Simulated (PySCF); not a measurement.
The PySCF input:
```python
from pyscf import gto, scf, dft

mol = gto.M(
    atom='''
O    -0.96309460   -0.43245661   -1.11628816
P    -0.05435126   -0.02385139    0.02107239
O    -1.04196266    0.24594735    1.11709079
O     0.84714254    1.23543449   -0.36251161
O     1.01314101   -1.10351691    0.42460502
H     0.28274596    1.97638526   -0.57434383
H     1.69071259   -1.18188115   -0.24491012
''',
    basis='def2-svp',
    spin=1,
    verbose=4,
)

mf = dft.UKS(mol)
mf.xc = 'r2scan'
mf.kernel()
```

Problem. Give the dipole moment at the level R2SCAN/def2-SVP in PySCF.

Solution. 3.58 D

Problem. What is the computed HOMO energy (R2SCAN/def2-SVP)?

Solution. -7.56 eV

Problem. Estimate the number of basis functions that R2SCAN/def2-SVP returns for this input.

Solution. 84

Problem. Predict the <S^2> from R2SCAN/def2-SVP.

Solution. 0.758

Problem. Predict the total energy from R2SCAN/def2-SVP.

Solution. -1285.924786 Ry

These values belong to the state on which the SCF converged, which isn't shown to be the lowest.

Problem. Roughly what does it cost on one core?

Solution. around 17 core-seconds (rough).
